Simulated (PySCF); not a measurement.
# Two-component Hartree-Fock for Db⁶⁰⁺ (dubnium, charge +60)

Start: [Kr] 4d9; 4d3/2 filled at m_j = -1/2, +1/2, +3/2; 4d5/2 filled at m_j = -5/2, -3/2, -1/2, +1/2, +3/2, +5/2. Calculated with PySCF 2.14 in an uncontracted even-tempered set (16 s from 11 bohr⁻², ratio 2.8; 14 p from 14 bohr⁻², ratio 2.8; 9 d from 14 bohr⁻², ratio 2.8; 3 f from 58 bohr⁻², ratio 3): generalised Hartree-Fock with the X2C-1e Hamiltonian and a Gaussian nucleus; one run each with spin-orbit coupling (SO) screened by Boettger's factors, then bare. This is a chosen level, not necessarily the ground level.

```csv
spinor shell,electrons,"ε, screened SO (eV)","ε, bare SO (eV)",weight of nominal j (bare SO),"rms radius, bare SO (bohr)"
1s1/2,2,-165064.8,-165055.2,1.000,0.0123
2s1/2,2,-35421.8,-35418.8,1.000,0.0500
2p1/2,2,-34411.5,-34579.2,1.000,0.0410
2p3/2,4,-26861.0,-26828.5,1.000,0.0527
3s1/2,2,-11801.1,-11800.2,1.000,0.128
3p1/2,2,-11342.5,-11382.0,1.000,0.120
3p3/2,4,-9486.8,-9478.6,1.000,0.142
3d3/2,4,-8812.7,-8836.0,1.000,0.121
3d5/2,6,-8470.6,-8456.8,1.000,0.127
4s1/2,2,-5296.0,-5295.7,1.000,0.266
4p1/2,2,-5087.4,-5100.3,1.000,0.260
4p3/2,4,-4479.5,-4476.8,1.000,0.299
4d3/2,3,-4177.9,-4185.6,1.000,0.280
4d5/2,6,-4064.0,-4059.4,1.000,0.291
```

```tsv
quantity	screened SO	bare SO
E (hartree)	-36861.59816	-36872.58011
M_J	3/2	3/2
⟨J²⟩	3.750	3.750
⟨L²⟩	6.450	6.474
⟨S²⟩	1.199	1.224
```

Each row is a mean over spinors that exchange with the open shell spreads, by up to 20.426 eV (4p1/2).

Breit and QED terms are absent; they matter most for the inner s and p1/2 levels.

Densities and radii are taken from the X2C orbitals without a picture-change correction, which distorts them close to the nucleus.
